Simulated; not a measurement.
Consider the cleavage of the Si–Ga bond: `CO[SiH](O)[GaH2]` + H₂S → `CO[SiH](O)S` + `[GaH3]`.

Gas-phase electronic energies from the program, PBE0-D4/def2-TZVP geometries. CBS: MP2 limit from def2 TZ/QZ plus the TZ coupled-cluster correction, frozen cores. This one scheme is used for every species. DFT in def2-TZVPP. For Ga outer-core shells are correlated without core-valence functions, which leaves a few kJ/mol of doubt a bond. Scalar relativity is left out up to krypton. Each species was taken in one conformer, which may not be the lowest.

`CO[SiH](O)[GaH2]`:

```xyz
12

C    -1.043    1.334   -0.869
O    -0.072    1.367    0.152
Si    0.869    0.084    0.568
O     1.873   -0.394   -0.658
Ga   -0.379   -1.941    1.035
H    -1.695    2.201   -0.752
H    -0.575    1.378   -1.858
H    -1.657    0.427   -0.819
H     1.668    0.630    1.699
H     2.598    0.189   -0.894
H    -1.730   -2.292    0.303
H     0.141   -2.984    2.094
```

H₂S:

Cartesian coordinates in Å:
```
S 0.122 -0.569 0.214
H -0.180 -0.076 -0.997
H 0.059 0.644 0.783
```

`CO[SiH](O)S`:

```xyz
11

C    -0.135   -0.105    1.736
O    -0.346   -0.616    0.438
Si    0.453   -0.098   -0.892
O    -0.134   -0.989   -2.128
S     0.181    1.970   -1.297
H     0.893   -0.281    2.072
H    -0.337    0.970    1.774
H    -0.816   -0.617    2.416
H     1.916   -0.247   -0.709
H    -0.537   -1.825   -1.883
H    -1.138    1.839   -1.526
```

`[GaH3]`:

Cartesian coordinates in Å:
```
Ga 0.001 0.000 0.000
H 0.535 -1.473 0.069
H -0.725 0.630 1.240
H 0.190 0.843 -1.309
```

CCSD(T)/CBS gives -62.8 kJ/mol.

Question: Another level gave -67.8 kJ/mol. Which?
A. PBE-D4/def2-TZVPP
B. r2SCAN-D4/def2-TZVPP
C. PBE0/def2-TZVPP
D. HF/def2-TZVPP

Answer: B. r2SCAN-D4 -67.8, PBE-D4 -54.8, PBE0 -61.1, HF/def2-TZVPP -74.8 kJ/mol.

Largest T1 diagnostic among the species: 0.013.

In def2-TZVPP, CCSD(T) changes the Hartree–Fock value by +12.6 kJ/mol (the triples alone add +0.2 kJ/mol) and MP2 changes it by +4.6 kJ/mol. From PBE to PBE0 (25 % exact exchange), in def2-TZVPP and without D4, ΔE moves by −6.3 kJ/mol.

CCSD(T)/CBS has its own doubt, a few kJ/mol and more with outer-core shells, so smaller differences from it don't rank the levels.

Wall-clock times of runs on species here (3 to 12 atoms): PBE-D4/def2-TZVPP single point (4 runs), 0.2 to 9 s each on 2 to 4 threads, plus one NVIDIA H100 GPU for one of the runs; r2SCAN-D4/def2-TZVPP single point (4 runs), 0.45 to 9.5 s each on 2 to 4 threads, plus one NVIDIA H100 GPU for one of the runs; CCSD(T)/def2-TZVPP single point (4 runs), 0.3 s to 3.3 min each on 2 to 4 threads, plus one NVIDIA H100 GPU for one of the runs; PBE0-D4/def2-TZVP relaxation (4 runs), 0.6 s to 2.1 min each on 2 to 4 threads, plus one NVIDIA H100 GPU for one of the runs. They ran on AMD EPYC 7R13 or Arm Neoverse V1 (where recorded). Some hosts and some GPUs were shared, so the times are rough. The program was a development build.
